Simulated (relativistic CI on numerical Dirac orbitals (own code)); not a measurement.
# Energy levels of Rn⁸²⁺

Method of calculation: Dirac-Coulomb-Breit CI, orbitals from a KLI potential per configuration, QED by a radiative potential, unscaled Slater integrals (own radial code, finite nucleus).

CI space (outside the closed core 1s2): 2s2, 2s.2p, 2p2, 2p.3s, 2p.3p, 2s.3s, 2s.3p, 2s.3d, 2s.4s, 2s.4p, 2s.4d, 2s.4f, 2s.5s, 2s.5p, 3s2, 2s.5d, 2s.5f, 2s.5g, 3s.3p, 3p2. Levels of other configurations are missing.

| No. | Configuration | Term | J | E (10³ cm⁻¹) | % | Next component (%) | Landé g | jj configuration (%) |
| --- | --- | --- | --- | --- | --- | --- | --- | --- |
| 1 | 2s2 | 1S | 0 | 0 | 98 | 1 2p2 3P |  | closed (98) |
| 2 | 2s.2p | 3P° | 0 | 1852 | 100 |  |  | 2s 2p1/2 (100) |
| 3 | 2s.2p | 3P° | 1 | 2165 | 69 | 31 1P° | 1.272 | 2s 2p1/2 (100) |
| 4 | 2p2 | 3P | 0 | 5108 | 67 | 32 1S |  | 2p1/2^2 (98) |
| 5 | 2s.2p | 3P° | 2 | 25874 | 100 |  | 1.445 | 2s 2p3/2 (100) |
| 6 | 2s.2p | 1P° | 1 | 26772 | 69 | 31 3P° | 1.111 | 2s 2p3/2 (100) |
| 7 | 2p2 | 3P | 1 | 28688 | 100 |  | 1.455 | 2p1/2 2p3/2 (100) |
| 8 | 2p2 | 1D | 2 | 28828 | 66 | 34 3P | 1.114 | 2p1/2 2p3/2 (100) |
| 9 | 2p2 | 3P | 2 | 52854 | 66 | 34 1D | 1.279 | 2p3/2^2 (100) |
| 10 | 2p2 | 1S | 0 | 53530 | 68 | 32 3P |  | 2p3/2^2 (100) |
| 11 | 2s.3s | 3S | 1 | 126588 | 100 |  | 1.950 | 2s 3s (100) |
| 12 | 2s.3s | 1S | 0 | 126951 | 99 |  |  | 2s 3s (99) |
| 13 | 2s.3p | 3P° | 1 | 127422 | 66 | 33 1P° | 1.283 | 2s 3p1/2 (99) |
| 14 | 2s.3p | 3P° | 0 | 127433 | 100 |  |  | 2s 3p1/2 (100) |
| 15 | 2p.3s | 3P° | 0 | 128840 | 100 |  |  | 2p1/2 3s (100) |
| 16 | 2p.3s | 3P° | 1 | 128864 | 66 | 33 1P° | 1.285 | 2p1/2 3s (99) |
| 17 | 2p.3p | 3D | 1 | 129335 | 74 | 22 1P | 0.614 | 2p1/2 3p1/2 (100) |
| 18 | 2p.3p | 3P | 0 | 129916 | 67 | 32 1S |  | 2p1/2 3p1/2 (99) |
| 19 | 2s.3p | 3P° | 2 | 134548 | 100 |  | 1.466 | 2s 3p3/2 (100) |
| 20 | 2s.3p | 1P° | 1 | 134619 | 67 | 33 3P° | 1.155 | 2s 3p3/2 (100) |
| 21 | 2s.3d | 3D | 1 | 134861 | 100 |  | 0.490 | 2s 3d3/2 (100) |
| 22 | 2s.3d | 3D | 2 | 134906 | 66 | 34 1D | 1.074 | 2s 3d3/2 (100) |
| 23 | 2p.3p | 3D | 2 | 136633 | 39 | 25 1D | 1.109 | 2p1/2 3p3/2 (76) |
| 24 | 2s.3d | 3D | 3 | 136684 | 100 |  | 1.304 | 2s 3d5/2 (100) |
| 25 | 2p.3p | 3P | 1 | 136700 | 49 | 30 3S | 1.488 | 2p1/2 3p3/2 (100) |
| 26 | 2s.3d | 1D | 2 | 136915 | 49 | 28 3D | 1.068 | 2s 3d5/2 (76) |
| 27 | 2p.3s | 3P° | 2 | 153130 | 100 |  | 1.455 | 2p3/2 3s (100) |
| 28 | 2p.3s | 1P° | 1 | 153227 | 67 | 33 3P° | 1.109 | 2p3/2 3s (100) |
| 29 | 2p.3p | 3P | 1 | 153859 | 51 | 29 3S | 1.439 | 2p3/2 3p1/2 (100) |
| 30 | 2p.3p | 3D | 2 | 153864 | 49 | 34 1D | 1.123 | 2p3/2 3p1/2 (100) |
| 31 | 2p.3p | 3D | 3 | 160825 | 100 |  | 1.297 | 2p3/2 3p3/2 (100) |
| 32 | 2p.3p | 1P | 1 | 160837 | 55 | 38 3S | 1.304 | 2p3/2 3p3/2 (100) |
| 33 | 2p.3p | 3P | 2 | 161146 | 66 | 34 1D | 1.293 | 2p3/2 3p3/2 (100) |
| 34 | 2p.3p | 1S | 0 | 161429 | 67 | 33 3P |  | 2p3/2 3p3/2 (100) |
| 35 | 2s.4s | 3S | 1 | 169592 | 100 |  | 1.957 | 2s 4s (100) |
| 36 | 2s.4s | 1S | 0 | 169724 | 100 |  |  | 2s 4s (100) |
| 37 | 2s.4p | 3P° | 1 | 169917 | 67 | 33 1P° | 1.291 | 2s 4p1/2 (100) |
| 38 | 2s.4p | 3P° | 0 | 169919 | 100 |  |  | 2s 4p1/2 (100) |
| 39 | 2s.4p | 3P° | 2 | 172884 | 100 |  | 1.473 | 2s 4p3/2 (100) |
| 40 | 2s.4p | 1P° | 1 | 172907 | 67 | 33 3P° | 1.168 | 2s 4p3/2 (100) |
| 41 | 2s.4d | 3D | 1 | 173008 | 100 |  | 0.501 | 2s 4d3/2 (100) |
| 42 | 2s.4d | 3D | 2 | 173026 | 64 | 36 1D | 1.080 | 2s 4d3/2 (100) |
| 43 | 2s.4d | 3D | 3 | 173787 | 100 |  | 1.312 | 2s 4d5/2 (100) |
| 44 | 2s.4d | 1D | 2 | 173844 | 64 | 36 3D | 1.058 | 2s 4d5/2 (100) |
| 45 | 2s.4f | 3F° | 3 | 173865 | 59 | 41 1F° | 1.027 | 2s 4f5/2 (100) |
| 46 | 2s.4f | 3F° | 2 | 173870 | 100 |  | 0.664 | 2s 4f5/2 (100) |
| 47 | 2s.4f | 3F° | 4 | 174234 | 100 |  | 1.231 | 2s 4f7/2 (100) |
| 48 | 2s.4f | 1F° | 3 | 174249 | 59 | 41 3F° | 1.031 | 2s 4f7/2 (100) |
| 49 | 2s.5s | 3S | 1 | 188946 | 100 |  | 1.960 | 2s 5s (100) |
| 50 | 2s.5s | 1S | 0 | 189006 | 100 |  |  | 2s 5s (100) |
| 51 | 2s.5p | 3P° | 1 | 189106 | 67 | 33 1P° | 1.294 | 2s 5p1/2 (100) |
| 52 | 2s.5p | 3P° | 0 | 189107 | 100 |  |  | 2s 5p1/2 (100) |
| 53 | 2s.5p | 3P° | 2 | 190608 | 100 |  | 1.477 | 2s 5p3/2 (100) |
| 54 | 2s.5p | 1P° | 1 | 190619 | 67 | 33 3P° | 1.174 | 2s 5p3/2 (100) |
| 55 | 2s.5d | 3D | 1 | 190671 | 100 |  | 0.507 | 2s 5d3/2 (100) |
| 56 | 2s.5d | 3D | 2 | 190679 | 64 | 36 1D | 1.083 | 2s 5d3/2 (100) |
| 57 | 2s.5d | 3D | 3 | 191070 | 100 |  | 1.315 | 2s 5d5/2 (100) |
| 58 | 2s.5d | 1D | 2 | 191097 | 64 | 36 3D | 1.063 | 2s 5d5/2 (100) |
| 59 | 2s.5f | 3F° | 3 | 191109 | 59 | 41 1F° | 1.031 | 2s 5f5/2 (100) |
| 60 | 2s.5f | 3F° | 2 | 191110 | 100 |  | 0.669 | 2s 5f5/2 (100) |
| 61 | 2s.5f | 3F° | 4 | 191298 | 100 |  | 1.235 | 2s 5f7/2 (100) |
| 62 | 2s.5g | 3G | 4 | 191304 | 56 | 44 1G | 1.012 | 2s 5g7/2 (100) |
| 63 | 2s.5f | 1F° | 3 | 191306 | 59 | 41 3F° | 1.035 | 2s 5f7/2 (100) |
| 64 | 2s.5g | 3G | 3 | 191307 | 100 |  | 0.750 | 2s 5g7/2 (100) |
| 65 | 2s.5g | 3G | 5 | 191417 | 100 |  | 1.186 | 2s 5g9/2 (100) |
| 66 | 2s.5g | 1G | 4 | 191420 | 56 | 44 3G | 1.021 | 2s 5g9/2 (100) |

Energies count from the lowest computed level; ° marks odd parity. Filled j subshells are mostly left out of the jj labels.

The mean weight of the leading LS term, summed over parents, in these 66 levels is 80 %, and that of the leading jj configuration (from the same eigenvectors) 99 %, so jj coupling describes them better and the LS labels are nominal.

At this charge energies of transitions that change n are usually good to better than 1 %, and those within a shell (Δn = 0) to a few per cent.

LS names give the leading component of a level, which can be under half, so a name can repeat, a term be missing and a line seem to break the LS rules.

Timing: the calculation behind this took 1.4 s on one thread (processor not recorded).
